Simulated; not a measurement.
Species: Sr III. Configuration: [Ar] 3d8 4s2 4p6 5p2 (not the ground configuration). All-electron calculation, Dirac Kohn-Sham, PBE, spin-unpolarised, spherical densities, finite nucleus; open shells are shared between the two j in proportion to 2j + 1; Fermi nuclear charge, rms radius 4.224 fm. Program: a radial shooting solver on a logarithmic mesh with Libxc functionals.

Unscreened Slater integrals over Kohn-Sham orbitals (hartree). Large and small components are both included.

integral            value
F0(5p3/2,5p3/2)   0.25313
F2(5p3/2,5p3/2)   0.13897
F0(5p3/2,5p1/2)   0.25480
G2(5p3/2,5p1/2)   0.13971
F0(5p3/2,4p3/2)   0.31784
F2(5p3/2,4p3/2)  0.081159
G0(5p3/2,4p3/2)  0.017156
G2(5p3/2,4p3/2)  0.022433
F0(5p3/2,4p1/2)   0.31851
G2(5p3/2,4p1/2)  0.022499
F0(5p1/2,5p1/2)   0.25652
F0(5p1/2,4p3/2)   0.32163
G2(5p1/2,4p3/2)  0.022582
F0(5p1/2,4p1/2)   0.32231
G0(5p1/2,4p1/2)  0.017300
F0(4p3/2,4p3/2)   0.65369
F2(4p3/2,4p3/2)   0.34586
F0(4p3/2,4p1/2)   0.65948
G2(4p3/2,4p1/2)   0.34847
F0(4p1/2,4p1/2)   0.66547

Timing: the calculation behind this took 0.08 s on one thread (processor not recorded).
